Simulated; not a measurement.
Values are calculated unless marked as measured or tabulated.
Question: The mean radii <r> (bohr) of the occupied orbitals of an atom or ion are listed with their occupations. Code: a radial shooting solver on a logarithmic mesh with Libxc functionals. Model: non-relativistic Kohn-Sham, PBE, spin-polarised, spherical densities, point nucleus.

orbital  occ.      <r>
1s          2  0.01542
2s          2  0.06439
2p          6  0.05426
3s          2   0.1578
3p          6   0.1493
3d         10   0.1290
4s          2   0.3115
4p          6   0.3070
4d         10   0.2944

Name the element and its charge. Open shells, if any, are filled with parallel spins first.

Answer: Z = 98, californium, charge +52: Cf52+ in [Kr] 4d10. The 1s radius gives Z: for a bare nucleus <r> = 1.5/Z, 0.01531 bohr for Z = 98, and screening makes it slightly larger (0.01542 here). The occupations add up to 46, and the charge is Z minus that.

Time and hardware: the calculation behind this needed 0.18 s of wall time on one thread (processor not recorded).
